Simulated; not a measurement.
System: BH, net charge 0, triplet state. 
Geometry from a B3LYP-D3(BJ)/def2-TZVP optimisation:
```xyz
2

B      0.0000     0.0000    -0.1987
H      0.0000     0.0000     0.9933
```
Charge 0, spin multiplicity 3.

Basis-set convergence of Hartree-Fock and CCSD correlation energies (hartree) with the program. Conventions: valence correlation only, UHF/UKS for unpaired electrons, spin-orbit terms neglected. No relativistic terms.

```csv
basis,functions,E(HF),"E(corr, CCSD)"
def2-SVPD,28,-25.08964,-0.05576
def2-TZVPPD,54,-25.11719,-0.06425
def2-QZVPPD,96,-25.11824,-0.06679
```

Extrapolate the correlation energy of the two largest sets (X = 3 and 4) as X^-3.

E(corr) = (64·(-0.06679) - 27·(-0.06425))/37 = -0.0686 Eh, an estimate of the basis-set limit. The largest set recovers 97.3 % of it.
